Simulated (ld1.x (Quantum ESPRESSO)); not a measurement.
## Hf: excitation energies, all-electron against TM

Hf (Z = 72), norm-conserving Troullier–Martins (Kleinman–Bylander form), made with ld1.x (Quantum ESPRESSO) 7.5 (PBE, non-relativistic). Core [Kr] 4d10 4f14, reference 5s2 5p6 5d2 6s1.75 6p0 (charge +0.25). Waves: 5p (bound): rc 2.20 bohr; 5d (bound): rc 2.95 bohr; 5f channel at 0.2 Ry: rc 2.45 bohr; 5s (bound): rc 1.22 bohr. Local part: the s channel. Core correction: Bessel-smoothed model core inside 0.80 bohr.

Occupied shells without a wave of their own: 6s. They enter only through the test configuration that unscreens the potential, and ld1.x also counts them in the model core charge.

Energies are relative to the spin-unpolarised reference configuration 5s2 5p6 5d2 6s1.75 6p0; without spin polarisation the order of configurations can differ from experiment.

ld1.x takes every shell without a wave as core, so the model core holds the 6s electrons as well and exchange and correlation see them twice. This cancels in the reference configuration, but the file is broken for other ones, and its errors say nothing about a proper core correction.

| valence configuration | charge | ΔE all-electron (eV) | error AE − PS (meV) |
| --- | --- | --- | --- |
| 5s2 5p6 5d2 6s2 6p0 | 0 | -1.259 | +4.1 |
| 5s2 5p6 5d2 6s1 6p0 | +1 | 5.802 | -113 |
| 5s2 5p6 5d2 6s0 6p0 | +2 | 18.605 | -550 |
| 5s2 5p6 5d0 6s0 6p0 | +4 | 74.853 | -1158 |
| 5s2 5p6 5d3 6s0 6p0 | +1 | 6.010 | -254 |
| 5s2 5p6 5d1 6s2 6p1 | 0 | 1.800 | -36 |
| 5s2 5p6 5d2 6s0 6p2 | 0 | 4.774 | -163 |

Note: ghost state, extra bound levels that the all-electron valence spectrum of the same l lacks: p at -91.8 eV. A true bound ghost makes a file unfit for plane-wave use.

Time and hardware: the run behind this took 1.5 s on one thread (processor not recorded).
